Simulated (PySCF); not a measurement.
Intended: Br2Mg (SMILES [Br][Mg][Br]), singlet, at a GFN2-xTB geometry (such geometries of metal compounds can be far from the true shape), CASSCF(4,5)/6-31G in PySCF.

PySCF was given this input:
```python
from pyscf import gto, scf, mcscf
import numpy

mol = gto.Mole()
mol.atom = '''
    Mg    0.71270673    0.02657021   -0.06912814
    Br   -0.31720719    1.71987554   -1.33607982
    Br    0.07285059   -1.72898533    1.35978090
'''
mol.basis = '6-31g'
mol.verbose = 3
mol.build()

mf = scf.RHF(mol)
mf.kernel()
mc = mcscf.CASSCF(mf, 5, 5)
mc.fix_spin_(ss=0.0)
mc.kernel()
occ = numpy.linalg.eigvalsh(mc.fcisolver.make_rdm1(mc.ci, mc.ncas, mc.nelecas))[::-1]
ss = mc.fcisolver.spin_square(mc.ci, mc.ncas, mc.nelecas)[0]
print('natural occupations', occ.round(4), ' <S^2>', round(ss, 4))
```

It wrote (shortened):

```
converged SCF energy = -5343.83758702546
Traceback (most recent call last):
  File "input.py", line 18, in <module>
  File "site-packages/pyscf/mcscf/mc1step.py", line 870, in kernel
  File "site-packages/pyscf/mcscf/casci.py", line 875, in check_sanity
  File "site-packages/pyscf/mcscf/casci.py", line 825, in ncore
AssertionError
```

Problem. Why isn't this the intended calculation, and what should change?

Solution. The active electrons leave an odd number for the core. The run stops with an error: `AssertionError`. Mend: 4 active electrons.
```diff
 mf.kernel()
-mc = mcscf.CASSCF(mf, 5, 5)
+mc = mcscf.CASSCF(mf, 5, 4)
 mc.fix_spin_(ss=0.0)
```
The mended run converges to -5343.85347 Eh.
